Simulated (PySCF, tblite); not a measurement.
Isomers of C4H3ClNP, one GFN2-xTB conformer each. Single-point energies are computed at PBE0/pcSseg-1 (PySCF, gas phase, no added dispersion term), electronic only.

Question: Rank them by PBE0/pcSseg-1 energy, lowest first (kcal/mol).
A. `c1cpc(cn1)Cl`
B. `Clc1cpccn1`
C. `Clc1ccncp1`
D. `Clc1ncccp1`
E. `Clc1ccpcn1`

Answer: B (0.0), D (2.0), E (2.3), A (3.6), C (4.8).

Neighbours under 2.5 kcal/mol apart (Clc1cpccn1 and Clc1ncccp1; Clc1ncccp1 and Clc1ccpcn1; Clc1ccpcn1 and Clc1cnccp1; Clc1cnccp1 and Clc1ccncp1) can change places with a better method, another conformer or zero-point energy. GFN2-xTB itself gives, in the same order: 0.0, 1.9, 1.7, 3.2, 2.9. Both levels put the same isomer lowest; measured from each level's own lowest isomer, the values differ by up to 1.9 kcal/mol (Clc1ccncp1: 2.9 against 4.8).

Which frontier levels, dipoles and rotational constants go with these structures?

```csv
SMILES,"HOMO (eV, PBE0/pcSseg-1)",LUMO (eV),dipole (D),"A, B, C (MHz)"
Clc1cpccn1,-7.96,-2.44,2.30,"4208, 1307, 997.0"
Clc1ncccp1,-7.47,-2.26,3.41,"3682, 1539, 1085"
Clc1ccpcn1,-7.50,-2.16,2.11,"5344, 1169, 959.1"
Clc1cnccp1,-7.75,-2.46,1.54,"3669, 1504, 1067"
Clc1ccncp1,-7.45,-2.23,1.04,"3770, 1473, 1059"
```

What happens when harmonic zero-point energies from GFN2-xTB frequencies are added?

| SMILES | ZPE (kcal/mol) | electronic (kcal/mol) | with ZPE (kcal/mol) |
| --- | --- | --- | --- |
| Clc1cpccn1 | 37.8 | 0.0 | 0.0 |
| Clc1ncccp1 | 37.9 | 2.0 | 2.0 |
| Clc1ccpcn1 | 37.8 | 2.3 | 2.3 |
| Clc1cnccp1 | 37.9 | 3.6 | 3.6 |
| Clc1ccncp1 | 37.9 | 4.8 | 4.8 |

The zero-point energies span 0.1 kcal/mol. The order is unchanged.

As an exercise, what shares would exp(−E/RT) give at 2000 K from these electronic energies alone (no entropy, no degeneracies)?

RT = 3.974 kcal/mol: Clc1cpccn1 34.8 %, Clc1ncccp1 21.3 %, Clc1ccpcn1 19.4 %, Clc1cnccp1 14.0 %, Clc1ccncp1 10.5 %.

Wall-clock times with 10 atoms in the input, where recorded: PBE0/pcSseg-1 NMR shielding in PySCF (5 runs), 14 to 50 s each. They ran on one thread of Arm Neoverse V1 (where recorded). Some hosts were shared with other jobs, which can slow a run.
